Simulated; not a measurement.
Reactions of C$_{2}$H$_{7}$BO$_{2}$, SMILES `CCOBO`.

Program: an electronic-structure code. Geometries: PBE0-D4/def2-TZVP. ΔE: electronic, gas phase. CBS: MP2 limit from def2 TZ/QZ plus the TZ coupled-cluster correction, frozen cores. This one scheme is used for every species, atoms too. No spin–orbit coupling; open shells (•) take unrestricted orbitals. Spin–orbit coupling would lower the free atoms: a little for B, C, O. One conformer a species, not always the lowest.

**Question.** Order these by ΔE at CCSD(T)/CBS, lowest first. (Best estimate.)
A. `CCOBO` + `CCO` → `CCOCC` + `OBO`
B. `CCOBO` + H–F → `CCF` + `OBO`
C. `CCOBO` → `BO` + `CC=O`
D. `CCOBO` → `OBO` + `C=C`
E. `CCOBO` → `CB(O)CO`
F. `CCOBO` → B• + 2 C• + 7 H• + 2 O•
G. `CCOBO` → `OBCCO`
H. `CCOBO` → `CCB(O)O`

**Answer.** H (-79.0 kJ/mol), A (-10.3 kJ/mol), B (+0.5 kJ/mol), D (+65.0 kJ/mol), E (+108.2 kJ/mol), G (+140.0 kJ/mol), C (+226.2 kJ/mol), F (+4877.1 kJ/mol).

Largest T1 diagnostic: 0.014, for `CC=O`.

Wall times of runs on species here: PBE0-D4/def2-TZVP vibrational analysis (8 runs), 1.2 s to 4.5 min each. They ran on 2 to 4 threads of various AMD EPYC, Arm Neoverse and Intel Xeon processors (where recorded). Some shared hosts; development build.
